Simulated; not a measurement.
`C[CH2][GeH2][Cl]` + `[SiH3][TeH]` → `CC[Te][SiH3]` + `[Cl][GeH3]` at 700 K and 1 bar (substitution at a C–Ge bond).

Isolated molecules relaxed with PBE0-D4/def2-TZVP; ΔE leaves out vibrations. CCSD(T)/CBS is the MP2 limit (def2-TZVPP, def2-QZVPP) plus CCSD(T) − MP2 in def2-TZVPP, frozen cores. def2 core potentials past Kr. For Ge, Te outer-core shells are correlated without core-valence functions, which leaves a few kJ/mol of doubt a bond. Scalar relativity is left out up to krypton. Each species was taken in one conformer, which may not be the lowest.

```json
{"species": "`C[CH2][GeH2][Cl]`", "CCSD(T)/CBS energy (Eh)": "-2616.25437", "H − E (kJ/mol)": "292.1", "S (J/(mol·K))": "457.5"}
{"species": "`[SiH3][TeH]`", "CCSD(T)/CBS energy (Eh)": "-559.21313", "H − E (kJ/mol)": "131.1", "S (J/(mol·K))": "368.4"}
{"species": "`CC[Te][SiH3]`", "CCSD(T)/CBS energy (Eh)": "-637.73763", "H − E (kJ/mol)": "320.5", "S (J/(mol·K))": "499.9"}
{"species": "`[Cl][GeH3]`", "CCSD(T)/CBS energy (Eh)": "-2537.71925", "H − E (kJ/mol)": "104.5", "S (J/(mol·K))": "321.9"}
```

H − E and S are ideal-gas, rigid-rotor, harmonic terms from PBE0-D4/def2-TZVP, for one conformer and one mirror image of each species. 1 Eh = 2625.50 kJ/mol, R = 8.31446 J/(mol·K).

Problem. By hand: ΔE, ΔH, ΔS and ΔG.

Solution. ΔE = (-637.73763) + (-2537.71925) − (-2616.25437) − (-559.21313) = 0.01062 Eh = 27.9 kJ/mol. Δ(H − E) = 320.5 + 104.5 − 292.1 − 131.1 = 1.8, so ΔH = 29.7 kJ/mol. ΔS = 499.9 + 321.9 − 457.5 − 368.4 = -4.1 J/(mol·K). ΔG = 29.7 − 700 × (-4.1)/1000 = 32.6 kJ/mol.

Problem. By hand: the equilibrium constant, and the temperature at which ΔG would vanish if ΔH and ΔS stayed fixed.

Solution. log₁₀ K = −ΔG/(RT ln 10) = -2.4. ΔH and −TΔS have one sign here, so there is no such temperature. One of them is within its doubt of zero, so this could turn.

The number of gas molecules stays the same, so ΔS is small and ΔH decides. A doubt of 5 kJ/mol in ΔE shifts log₁₀ K by 0.4 here. Other conformers and mirror images would add mixing entropy, several J/(mol·K) or more a flexible species. Modes under 60 cm⁻¹, often nearly free rotors, make the harmonic entropy too high. These are equilibria of isolated gas molecules and say nothing of rates. Largest T1 diagnostic: 0.011 (customary marks: 0.02 for closed shells, 0.045 for open ones).

Wall-clock times of runs on species here (5 to 12 atoms): PBE0-D4/def2-TZVPP single point (4 runs), 1.1 to 6 s each; PBE0-D4/def2-TZVP relaxation (4 runs), 4.6 to 41 s each; MP2/def2-QZVPP single point (4 runs), 6 to 42 s each; CCSD(T)/def2-TZVPP single point (4 runs), 4.3 s to 7.5 min each; PBE0-D4/def2-TZVP vibrational analysis (4 runs), 14 s to 5.2 min each. They ran on 2 to 4 threads (processor not recorded). The program was a development build.
